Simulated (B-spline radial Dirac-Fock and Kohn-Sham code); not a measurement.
# Core-hole lifetimes of Bk⁴⁺

System: Bk⁴⁺, [Rn] 5f7, inside a Watson sphere of charge -4 and radius 2.2 Å (a model of the Madelung potential; inside it an electron's potential energy is raised by 26.2 eV).

The computed values come from an atomic code on a B-spline grid: a relativistic independent-particle model: LDA orbitals of the hole state, radiative multipoles to third order, Auger rates from the Coulomb interaction with a continuum orbital, Dirac-Fock energies.

Partial widths are in eV. Coster-Kronig decay leaves a hole in the same principal shell; its rates are the weakest part of the model, often 1.5 to 2.5 times too large and more for N holes. Holes without an open Auger channel, or with an unreliable SCF state, are not listed.

| hole | radiative | Auger | Coster-Kronig | total | fluorescence yield | lifetime (fs) |
| --- | --- | --- | --- | --- | --- | --- |
| 1s | 112 | 2.26 | 0 | 115 | 0.980 | 0.00575 |
| 2s | 3.23 | 2.32 | 11.5 | 17.0 | 0.190 | 0.0387 |
| 2p1/2 | 5.52 | 3.15 | 2.51 | 11.2 | 0.494 | 0.0589 |
| 2p3/2 | 4.58 | 4.87 | 0 | 9.46 | 0.485 | 0.0696 |
| 3s | 0.161 | 1.78 | 18.2 | 20.2 | 0.00800 | 0.0326 |
| 3p1/2 | 0.172 | 1.88 | 13.5 | 15.6 | 0.0110 | 0.0423 |
| 3p3/2 | 0.193 | 2.74 | 8.64 | 11.6 | ? | ? |
| 3d3/2 | 0.258 | 3.76 | 0.373 | 4.39 | 0.0588 | 0.150 |
| 3d5/2 | 0.237 | 4.05 | 0 | 4.29 | 0.0553 | 0.154 |
| 4s | 0.0104 | 0.536 | 15.6 | 16.1 | 0.000646 | 0.0408 |
| 4p1/2 | 0.0125 | 0.579 | 11.5 | 12.1 | 0.00104 | 0.0546 |
| 4p3/2 | 0.00869 | 0.665 | 8.29 | 8.97 | 0.000969 | 0.0734 |
| 4d3/2 | 0.00586 | 0.789 | 5.20 | 6.00 | 0.000977 | 0.110 |
| 4d5/2 | 0.00449 | 0.903 | 5.73 | 6.63 | 0.000678 | 0.0992 |
| 4f5/2 | 0.000203 | 0.516 | 0 | 0.516 | 0.000393 | 1.27 |
| 4f7/2 | 0.000181 | 0.602 | 0 | 0.603 | 0.000301 | 1.09 |

Task: What are the fluorescence yield and the lifetime of the 3p3/2 hole?

Result: The yield is the radiative width over the total, 0.0167, and the lifetime is ħ/Γ = 0.0569 fs.
